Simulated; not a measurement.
Reactions of `C[CH]([AlH2])CO`.

Computed with an electronic-structure code on PBE0-D4/def2-TZVP structures; ΔE is electronic, products minus reactants. CCSD(T)/CBS adds triple-zeta CCSD(T) − MP2 to the extrapolated MP2 energy (def2 sets, frozen cores). This one scheme is used for every species. Functionals use def2-TZVPP. B3LYP here is the variant with VWN-RPA as its local correlation; programs differ in this. Each species was taken in one conformer, which may not be the lowest.

| reaction | ωB97M-V (kJ/mol) | ωB97X-V (kJ/mol) | B3LYP-D4 (kJ/mol) | CCSD(T)/CBS(def2) (kJ/mol) |
| --- | --- | --- | --- | --- |
| `C[CH]([AlH2])CO` → `C[CH2][Al]([CH3])[OH]` | -278 | -270 | -279 | -281 |
| `C[CH]([AlH2])CO` + H₂O → `CC(O)CO` + `[AlH3]` | 41 | 35 | 40 | 48 |
| `C[CH]([AlH2])CO` + H–F → `OCF` + `C[CH2][AlH2]` | 2 | -1 | -2 | 15 |
| `C[CH]([AlH2])CO` + NH₃ → `C[CH]([AlH2])CN` + H₂O | -4 | -3 | -3 | -9 |
| `C[CH]([AlH2])CO` + `NCN` → `NC[NH][AlH2]` + `CCCO` | -119 | -120 | -124 | -121 |
| `C[CH]([AlH2])CO` + CH₃SH → `C[S][AlH2]` + `CCCO` | -133 | -134 | -136 | -137 |
| `C[CH]([AlH2])CO` + `[SiH3]N[SiH3]` → `[AlH2][N]([SiH3])[SiH3]` + `CCCO` | -127 | -127 | -129 | -130 |
| `C[CH]([AlH2])CO` + HCl → `C[CH]([AlH2])CCl` + H₂O | -28 | -26 | -30 | -34 |
| `C[CH]([AlH2])CO` + `N[SiH3]` → `OCN[SiH3]` + `C[CH2][AlH2]` | 6 | 4 | 2 | 9 |
| `C[CH]([AlH2])CO` + H₂ → `CCCO` + `[AlH3]` | -37 | -41 | -39 | -36 |

Largest T1 diagnostic: 0.012, for `[AlH2][N]([SiH3])[SiH3]`.

Wall-clock times of runs on species here (2 to 15 atoms): PBE0-D4/def2-TZVPP single point (22 runs), 0.05 to 4.3 s each; PBE0-D4/def2-TZVP vibrational analysis (19 runs), 0.15 s to 3.2 min each. They ran on 2 to 4 threads of various AMD EPYC, Arm Neoverse and Intel Xeon processors (where recorded). Some hosts were shared, so the times are rough. The program was a development build.
